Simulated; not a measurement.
Molecular dynamics of H₈OSi₃

Input:

```yaml
crystal:
  periodic: [false, false, false]
  atoms:
    - { symbol: Si, position_ang: [-0.129107, 0.099745, -0.194743] }
    - { symbol: O, position_ang: [-0.321146, -0.328107, 1.402999] }
    - { symbol: Si, position_ang: [-1.321311, -0.526145, 2.711979] }
    - { symbol: H, position_ang: [-2.409419, -1.496791, 2.392736] }
    - { symbol: H, position_ang: [-0.512301, -1.045167, 3.847504] }
    - { symbol: H, position_ang: [-1.935811, 0.778819, 3.095551] }
    - { symbol: Si, position_ang: [2.164753, -0.01138, -0.688561] }
    - { symbol: H, position_ang: [2.677665, -1.393591, -0.453712] }
    - { symbol: H, position_ang: [2.397439, 0.351229, -2.119668] }
    - { symbol: H, position_ang: [2.924859, 0.938482, 0.176879] }
    - { symbol: H, position_ang: [-0.653862, 1.48205, -0.423474] }
    - { symbol: H, position_ang: [-0.907559, -0.829844, -1.070789] }
basis:
  gaussian: { orbitals: def2-SVP }
hamiltonian:
  xc: b3lyp
  dispersion: d4
md:
  timestep: 1.0
  n_steps: 250
  ensemble: nvt_nose_hoover
  temperature: 300.0
  initial_velocities: maxwell_boltzmann
  seed: 392785
  nose_hoover: { tau: 100.0, chain_length: 3 }
```

Run as:

```bash
$ dft run input.yaml --threads 4 --pin off --max-ram 5120MiB --backend cpu --events-out ev --progress --plain --runs-dir out
```

It starts from a relaxed structure.

Output, in part (step lines, the closing report, with atoms numbered from 0):

```
md step     0: t =     0.00 fs  T =   300.0 K  F+E_penalty+E_count = -25804.98500796 eV  E_kin = 0.387780 eV  conserved = -25804.59722796 eV  (22 SCF iters)
[... lines left out ...]
Total energy: -25804.64874496 eV, -948.3033503581 hartree
Atom 0 at    -0.161747    -0.137069    -0.317998 Å, force     0.488295     0.555869    -0.719929 eV/Å
Atom 1 at    -0.699335    -0.121615     1.233001 Å, force    -0.168417    -0.236666    -0.156481 eV/Å
Atom 2 at    -1.155907    -0.528412     2.759570 Å, force     1.006256     0.522286     0.575460 eV/Å
Atom 3 at    -0.821322     0.612861     3.644401 Å, force    -0.241349     0.323549     0.109196 eV/Å
Atom 4 at    -2.633057    -0.730711     2.835637 Å, force     0.193155    -0.473583     0.002439 eV/Å
Atom 5 at    -0.125861    -1.514137     3.270363 Å, force    -0.792880    -0.381893    -0.159183 eV/Å
Atom 6 at     2.185041     0.119389    -0.538073 Å, force    -0.349564     1.277528    -0.083157 eV/Å
Atom 7 at     2.836248    -1.045801    -0.006906 Å, force     0.534562    -1.033928     0.244813 eV/Å
Atom 8 at     2.600371     0.353051    -1.986839 Å, force    -0.185033    -0.094854     0.491362 eV/Å
Atom 9 at     2.672464     1.250628     0.339203 Å, force    -0.074563    -0.073441    -0.320900 eV/Å
Atom 10 at    -0.836831     1.026039    -0.996254 Å, force     0.024990    -0.344815    -0.070991 eV/Å
Atom 11 at    -0.372702    -1.426384    -1.041150 Å, force    -0.435451    -0.040053     0.087371 eV/Å
Dipole moment:    -0.161392    -0.150707     0.020128 e Å
```

The steps, from the saved trajectory:

| time (fs) | T (K) | potential energy less start (eV) | conserved less start (meV/atom) |
| --- | --- | --- | --- |
| 0 | 300 | 0.000 | 0.00 |
| 8 | 126 | 0.227 | 0.14 |
| 16 | 238 | 0.083 | 0.07 |
| 24 | 148 | 0.204 | 0.17 |
| 32 | 183 | 0.162 | 0.18 |
| 40 | 144 | 0.220 | 0.25 |
| 48 | 141 | 0.230 | 0.30 |
| 56 | 144 | 0.236 | 0.32 |
| 64 | 111 | 0.286 | 0.36 |
| 72 | 177 | 0.214 | 0.32 |
| 80 | 93 | 0.333 | 0.38 |
| 88 | 263 | 0.127 | 0.22 |
| 96 | 115 | 0.337 | 0.34 |
| 104 | 292 | 0.121 | 0.12 |
| 112 | 186 | 0.278 | 0.23 |
| 120 | 301 | 0.142 | 0.11 |
| 128 | 237 | 0.242 | 0.16 |
| 136 | 300 | 0.172 | 0.13 |
| 144 | 271 | 0.225 | 0.16 |
| 152 | 205 | 0.320 | 0.29 |
| 160 | 295 | 0.214 | 0.24 |
| 168 | 131 | 0.436 | 0.45 |
| 176 | 326 | 0.193 | 0.35 |
| 184 | 109 | 0.483 | 0.54 |
| 192 | 272 | 0.278 | 0.43 |
| 200 | 183 | 0.405 | 0.53 |
| 208 | 304 | 0.253 | 0.36 |
| 216 | 202 | 0.396 | 0.46 |
| 224 | 338 | 0.225 | 0.29 |
| 232 | 286 | 0.304 | 0.32 |
| 240 | 329 | 0.254 | 0.23 |
| 248 | 360 | 0.224 | 0.19 |

The run went to its last step. The conserved energy stayed within 0.59 meV per atom of its start (net change 0.31 meV per atom), so the integration is sound. The mean temperature of the second half is 13 % below the set value. A run of 0.25 ps of so small a system gives no equilibrium averages.

The same pairs are bonded in the first frame and the last. Pairs count as bonded within 1.25 times the sum of covalent radii (0.12 Å more for H–H).

Last frame:

```xyz
12
Properties=species:S:1:pos:R:3
Si -0.162 -0.137 -0.318
O -0.699 -0.122 1.233
Si -1.156 -0.528 2.760
H -0.821 0.613 3.644
H -2.633 -0.731 2.836
H -0.126 -1.514 3.270
Si 2.185 0.119 -0.538
H 2.836 -1.046 -0.007
H 2.600 0.353 -1.987
H 2.672 1.251 0.339
H -0.837 1.026 -0.996
H -0.373 -1.426 -1.041
```

The run took 5.3 min on 4 threads of Arm Neoverse V1 (shared host), peak memory 0.24 GiB.
